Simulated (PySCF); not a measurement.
**The third ionisation energy along the noble gases**

Calculated with PySCF 2.14 from differences of total energies of unrestricted determinants, without spin-orbit coupling. Values in eV. The last column holds reference values (NIST; (s) semi-empirical, (t) theoretical, else measured). Unmarked ones compare directly (S terms, centres of terms, or small fine structure); those marked * lie between the lowest fine-structure levels and include a spin-orbit shift.

| element | configurations | UHF | CCSD (valence) | CCSD(T) (valence) | LDA | PBE | PBE0 | reference |
| --- | --- | --- | --- | --- | --- | --- | --- | --- |
| Ne (aug-cc-pVTZ, non-relativistic) | [He] 2s2 2p4 → [He] 2s2 2p3 | 61.836 | 63.058 | 63.076 | 63.611 | 63.874 | 63.730 | 63.423 * |
| Ar (aug-cc-pV(T+d)Z, non-relativistic) | [Ne] 3s2 3p4 → [Ne] 3s2 3p3 | 39.400 | 40.319 | 40.347 | 40.840 | 40.730 | 40.731 | 40.735 ± 0.012 (s) * |
| Kr (aug-cc-pVTZ-PP with ECP10MDF, ECP) | [Ar] 3d10 4s2 4p4 → [Ar] 3d10 4s2 4p3 | 34.336 | 35.175 | 35.198 | 35.728 | 35.440 | 35.482 | 35.838 ± 0.02 * |
| Xe (aug-cc-pVTZ-PP with ECP28MDF, ECP) | [Kr] 4d10 5s2 5p4 → [Kr] 4d10 5s2 5p3 | 29.366 | 30.132 | 30.154 | 30.811 | 30.477 | 30.500 | 31.05 ± 0.04 (s) * |
| Rn (aug-cc-pVTZ-PP with ECP60MDF, ECP) | [Xe] 4f14 5d10 6s2 6p4 → [Xe] 4f14 5d10 6s2 6p3 | 27.522 | 28.262 | 28.282 | 29.034 | 28.665 | 28.670 | 29.4 ± 1 (s) * |

For Rn a determinant mixes LS terms or the coupling is close to jj, so these rows are model values.

"Valence" correlates the outer s and p shells and, in groups 3 to 12 and the f block, the outer d or f shell, open or full, or the next shell where the ion has no valence electron left; the wider scheme adds the next inner shell.
